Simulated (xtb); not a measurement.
xtb input (GFN2-xTB) for H2Se in its triplet state, not the closed-shell singlet ground state. One Se–H bond breaks during the optimisation, so the frequencies and thermochemistry are those of SeH with a loosely bound H atom:

```bash
xtb mol.xyz --gfn 2 --ohess tight --chrg 0 --uhf 2
```
mol.xyz:
```
3

Se    -0.00980368     0.64890423    -0.01054703
H     -0.99344617    -0.32994996     0.02836397
H      1.03646154    -0.34096929     0.01548405
```

Output:

```
-----------------------------------------------------------
     |                   =====================                   |
     |                           x T B                           |
     |                   =====================                   |
     |                         S. Grimme                         |
     |          Mulliken Center for Theoretical Chemistry        |
     |                    University of Bonn                     |
      -----------------------------------------------------------

   xtb is free software: you can redistribute it and/or modify it under
   the terms of the GNU Lesser General Public License as published by
   the Free Software Foundation, either version 3 of the License, or
   (at your option) any later version.

   xtb is distributed in the hope that it will be useful,
   but WITHOUT ANY WARRANTY; without even the implied warranty of
   MERCHANTABILITY or FITNESS FOR A PARTICULAR PURPOSE.  See the
   GNU Lesser General Public License for more details.

   Cite this work as:
   * C. Bannwarth, E. Caldeweyher, S. Ehlert, A. Hansen, P. Pracht,
     J. Seibert, S. Spicher, S. Grimme, WIREs Comput. Mol. Sci., 2020, 11,
     e01493. DOI: 10.1002/wcms.1493

   for GFN2-xTB:
   * C. Bannwarth, S. Ehlert and S. Grimme., J. Chem. Theory Comput., 2019,
     15, 1652-1671. DOI: 10.1021/acs.jctc.8b01176
   for GFN1-xTB:
   * S. Grimme, C. Bannwarth, P. Shushkov, J. Chem. Theory Comput., 2017,
     13, 1989-2009. DOI: 10.1021/acs.jctc.7b00118
   for GFN0-xTB:
   * P. Pracht, E. Caldeweyher, S. Ehlert, S. Grimme, ChemRxiv, 2019, preprint.
     DOI: 10.26434/chemrxiv.8326202.v1
   for GFN-FF:
   * S. Spicher and S. Grimme, Angew. Chem. Int. Ed., 2020, 59, 15665-15673.
     DOI: 10.1002/anie.202004239

   for ALPB and GBSA implicit solvation:
   * S. Ehlert, M. Stahn, S. Spicher, S. Grimme, J. Chem. Theory Comput.,
     2021, 17, 4250-4261. DOI: 10.1021/acs.jctc.1c00471

   for ddCOSMO and CPCM-X implicit solvation:
   * M. Stahn, S. Ehlert, S. Grimme, J. Phys. Chem. A,
     2023, XX, XXXX-XXXX. DOI: 10.1021/acs.jpca.3c04382

   for DFT-D4:
   * E. Caldeweyher, C. Bannwarth and S. Grimme, J. Chem. Phys., 2017,
     147, 034112. DOI: 10.1063/1.4993215
   * E. Caldeweyher, S. Ehlert, A. Hansen, H. Neugebauer, S. Spicher,
     C. Bannwarth and S. Grimme, J. Chem. Phys., 2019, 150, 154122.
     DOI: 10.1063/1.5090222
   * E. Caldeweyher, J.-M. Mewes, S. Ehlert and S. Grimme, Phys. Chem. Chem. Phys.
     2020, 22, 8499-8512. DOI: 10.1039/D0CP00502A

   for sTDA-xTB:
   * S. Grimme and C. Bannwarth, J. Chem. Phys., 2016, 145, 054103.
     DOI: 10.1063/1.4959605

   in the mass-spec context:
   * V. Asgeirsson, C. Bauer and S. Grimme, Chem. Sci., 2017, 8, 4879.
[...]
 q only:       -0.586      -0.034       0.005
   full:       -0.655      -0.011       0.005       1.666
molecular quadrupole (traceless):
                xx          xy          yy          xz          yz          zz
Molecule has the following symmetry elements: (sigma)
It seems to be the Cs point group
 q only:       -0.101       0.923      -0.142      -0.047       0.006       0.243
  q+dip:       -0.029       0.656       0.297      -0.044      -0.023      -0.268
   full:       -0.746       1.526       0.040      -0.061       0.012       0.706

           -------------------------------------------------
          |                Geometry Summary                 |
           -------------------------------------------------

      molecular mass/u    :       80.9752701
   center of mass at/Å    :       -0.3308057       0.9154495      -0.0173006
  moments of inertia/u·Å² :        0.1908059E+01   0.5767744E+01   0.7675802E+01
rotational constants/cm⁻¹ :        0.8834965E+01   0.2922743E+01   0.2196205E+01

 * 1 selected distances

     #   Z          #   Z                                           value/Å
     1  34 Se       2   1 H                                       1.4478409 (max)

 * 1 distinct bonds (by element types)

   Z      Z             #   av. dist./Å        max./Å        min./Å
   1 H   34 Se          1     1.4478409     1.4478409     1.4478409

           -------------------------------------------------
          |               Frequency Printout                |
           -------------------------------------------------
 projected vibrational frequencies (cm⁻¹)
eigval :       -0.00    -0.00    -0.00     0.00     0.00     0.00
eigval :      384.61   620.79  2069.64
 reduced masses (amu)
   1:  1.18   2:  1.54   3: 78.93   4: 77.43   5: 77.09   6:  1.01   7:  1.88   8:  1.85
   9:  2.00
 IR intensities (km·mol⁻¹)
   1: 14.98   2: 27.67   3:  0.03   4:  0.18   5:  0.29   6: 16.71   7: 22.68   8: 14.57
   9:311.76
 Raman intensities (Ä⁴*amu⁻¹)
   1:  0.00   2:  0.00   3:  0.00   4:  0.00   5:  0.00   6:  0.00   7:  0.00   8:  0.00
   9:  0.00
 output can be read by thermo (or use thermo option).
 writing <g98.out> molden fake output.
 recommended (thermochemical) frequency scaling factor: 1.0
           -------------------------------------------------
          |             Thermodynamic Functions             |
           -------------------------------------------------

cs  symmetry found (for desy threshold:  0.10E+00) used in thermo

          ...................................................
          :                      SETUP                      :
          :.................................................:
          :  # frequencies                           3      :
          :  # imaginary freq.                       0      :
          :  linear?                             false      :
          :  only rotor calc.                    false      :
          :  symmetry                               cs      :
          :  rotational number                       1      :
          :  scaling factor                  1.0000000      :
          :  rotor cutoff                   50.0000000 cm⁻¹ :
          :  imag. cutoff                  -20.0000000 cm⁻¹ :
          :.................................................:

    mode    ω/cm⁻¹     T·S(HO)/kcal·mol⁻¹    T·S(FR)/kcal·mol⁻¹   T·S(vib)
   ------------------------------------------------------------------------
   ------------------------------------------------------------------------

   temp. (K)  partition function   enthalpy   heat capacity  entropy
                                   cal/mol     cal/K/mol   cal/K/mol   J/K/mol
 298.15  VIB   1.25                  297.404      2.500      1.437
         ROT   702.                  888.752      2.981     16.006
         INT   876.                 1186.157      5.481     17.443
         TR   0.705E+27             1481.254      4.968     39.071
         TOT                        2667.4106    10.4491    56.5142   236.4555

       T/K    H(0)-H(T)+PV         H(T)/Eh          T*S/Eh         G(T)/Eh
   ------------------------------------------------------------------------
    298.15    0.425079E-02    0.112563E-01    0.268517E-01   -0.155955E-01
   ------------------------------------------------------------------------

         :::::::::::::::::::::::::::::::::::::::::::::::::::::
Note: The following floating-point exceptions are signalling: IEEE_DENORMAL
normal termination of xtb
         ::                  THERMODYNAMIC                  ::
         :::::::::::::::::::::::::::::::::::::::::::::::::::::
         :: total free energy          -4.068746288991 Eh   ::
         ::.................................................::
         :: total energy               -4.053150822948 Eh   ::
         :: zero point energy           0.007005475439 Eh   ::
         :: G(RRHO) w/o ZPVE           -0.022600941482 Eh   ::
         :: G(RRHO) contrib.           -0.015595466043 Eh   ::
         :::::::::::::::::::::::::::::::::::::::::::::::::::::

optimized geometry written to: xtbopt.xyz

           -------------------------------------------------
          | TOTAL ENERGY               -4.053150822948 Eh   |
          | TOTAL ENTHALPY             -4.041894558149 Eh   |
          | TOTAL FREE ENERGY          -4.068746288991 Eh   |
          | GRADIENT NORM               0.000126591135 Eh/α |
          | HOMO-LUMO GAP               3.899531354867 eV   |
           -------------------------------------------------

------------------------------------------------------------------------
------------------------------------------------------------------------
 total:
 SCF:
 ANC optimizer:
 analytical hessian:
```
